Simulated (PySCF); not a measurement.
**Electron correlation in Sn⁻ (tin, charge -1)**

[Kr] 4d10 5s2 5p3, high-spin 4S determinant. Calculation: PySCF 2.14, in aug-cc-pVQZ-PP with ECP28MDF (7s7p5d3f2g, 92 functions); a scalar-relativistic core potential. Frozen: 4s2 4p6 4d10; 5 electrons correlated.

```json
{"level": "CCSD", "correlation energy (mhartree)": "-73.34"}
{"level": "(T)", "correlation energy (mhartree)": "-3.63"}
{"level": "CCSD(T)", "correlation energy (mhartree)": "-76.97"}
```

Diagnostics: T1 = 0.0075, D1 = 0.0187, largest double amplitude 0.036.

Cost of the coupled-cluster step: about 25 core-seconds, for 5 correlated electrons.
